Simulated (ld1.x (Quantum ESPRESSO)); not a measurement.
## praseodymium: ultrasoft pseudisation with PBE, scalar-relativistic reference atom.

praseodymium, ultrasoft, made with ld1.x (Quantum ESPRESSO) 7.5 (PBE, scalar-relativistic). Core [Kr] 4d10, reference 4f3 5s2 5p6 5d0 6s2 6p0. Waves: 5s (bound): rcut 1.95, rcutus 2.20 bohr; 6s (bound): rcut 1.95, rcutus 2.20 bohr; 5p (bound): rcut 2.50, rcutus 3.10 bohr; 6p (bound, empty): rcut 2.50, rcutus 3.10 bohr; 5d (bound, empty): rcut 3.90, rcutus 4.20 bohr; 5d channel at 2.7 Ry: rcut 3.90, rcutus 4.20 bohr; 4f (bound): rcut 1.30, rcutus 1.50 bohr; 4f channel at 2.3 Ry: rcut 1.30, rcutus 1.50 bohr. Local part: all-electron potential smoothed inside 1.75 bohr (lloc = -1). Core correction: none. Augmentation charge: PSQ, inside the norm-conserving radii.

Problem. Is the overlap operator S = 1 + Σ q|β⟩⟨β| positive definite (Bessel basis up to 400 Ry)?

Solution. No: its lowest eigenvalue is -0.360, in the p channel, so the generalised eigenproblem breaks down once the basis is large enough.

Its largest configuration-test error is -1.2 meV (4f3 5s2 5p6 5d0 6s1 6p0). Test run stopped at test 3 of 7 (negative norm?).

The ghost test of this file was not conclusive. Its overlap operator is not positive definite in a basis up to 400 Ry (lowest eigenvalue p -0.36), so the file is unfit for use: the generalised eigenproblem breaks down once the basis is large enough, and its test numbers describe a broken file.

Time and hardware: the run behind this needed 2.8 s of wall time on one thread (processor not recorded).
